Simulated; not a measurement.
Cu(NH3)(vinyl) (C₂H₆CuN). Charge 0, multiplicity 1. Geometry PBE-D4/def2-SVP, basis def2-TZVP.

```xyz
10

Cu   -0.057    0.354    0.359
N     0.424    0.755    2.231
H     0.086    1.683    2.528
H     1.444    0.750    2.382
H     0.025    0.071    2.892
C    -0.517   -0.014   -1.417
C    -0.192   -1.121   -2.124
H    -1.119    0.737   -1.975
H     0.405   -1.948   -1.697
H    -0.501   -1.269   -3.179
```

```json
{"run": "A", "HOMO (eV)": "-5.18", "LUMO (eV)": "-0.90"}
{"run": "B", "HOMO (eV)": "-7.91", "LUMO (eV)": "1.20"}
{"run": "C", "HOMO (eV)": "-4.75", "LUMO (eV)": "-1.38"}
{"run": "D", "HOMO (eV)": "-5.59", "LUMO (eV)": "-0.54"}
{"run": "E", "HOMO (eV)": "-4.58", "LUMO (eV)": "-0.72"}
```

HSE06 is defined as in plane-wave codes, on full-range PBE exchange.

Problem. The runs used HSE06, LDA (SPW92), PBE0, r2SCAN, ωB97X-V. Estimate which is which.

Solution. A HSE06 (range-separated); B ωB97X-V (range-separated); C LDA (SPW92) (0 % exact exchange); D PBE0 (25 % exact exchange); E r2SCAN (0 % exact exchange). Exact exchange lowers occupied and raises empty levels; among semilocal functionals meta-GGAs tend to open the gap a little, and such runs are hard to tell apart. The gap grows from 3.37 eV (LDA (SPW92)) to 9.12 eV (ωB97X-V).

Run times: 5 timed runs behind this (inputs of 10 atoms) took 1 to 6.5 s of wall time each (median 2.5 s), on 4 threads of Arm Neoverse V1. Of these: wB97X-V/def2-TZVP single point, 6.5 s. Launch command: `dft run in.yaml --threads 4 --pin off --events-out ev --progress --plain --max-ram 3916MiB`. The hosts were shared, so the times are rough. The program was a development build.
